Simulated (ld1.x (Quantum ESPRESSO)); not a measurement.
# Configuration tests for strontium (Sr) (TM)

Sr (Z = 38), norm-conserving Troullier–Martins (Kleinman–Bylander form), made with ld1.x (Quantum ESPRESSO) 7.5 (LDA (PZ), fully relativistic). Core [Kr], reference 4d0 5s1 5p0 (charge +1). Waves: 5p (bound, empty): rc 3.25 bohr; 4d (bound, empty): rc 3.35 bohr; 5s (bound): rc 3.00 bohr. Local part: the s channel. Core correction: none.

Open shells are filled in proportion to 2j + 1 (rel_dist='average').

Energies are relative to the spin-unpolarised reference configuration 4d0 5s1 5p0; without spin polarisation the order of configurations can differ from experiment.

```
valence configuration  charge  ΔE all-electron (eV)  error AE − PS (meV)
          4d0 5s2 5p0       0                -6.063                  +44
        4d0 5s1.5 5p0    +0.5                -3.651                  +16
          4d0 5s1 5p1       0                -3.674                 +8.9
      4d0.5 5s1.5 5p0       0                -4.914                 +140
          4d1 5s0 5p0      +1                 1.798                 +397
          4d0 5s0 5p1      +1                 3.039                  +56
          4d0 5s0 5p2       0                -1.139                  +31
```

Levels in the configuration 4d0 5s1 5p1:

```csv
level,all-electron (eV),pseudo (eV)
5s j=1/2,-4.334,-4.358
5p j=1/2,-1.922,-1.932
5p j=3/2,-1.846,-1.856
```

Time and hardware: the calculation behind this took 1.6 s (wall time) on one thread (processor not recorded).
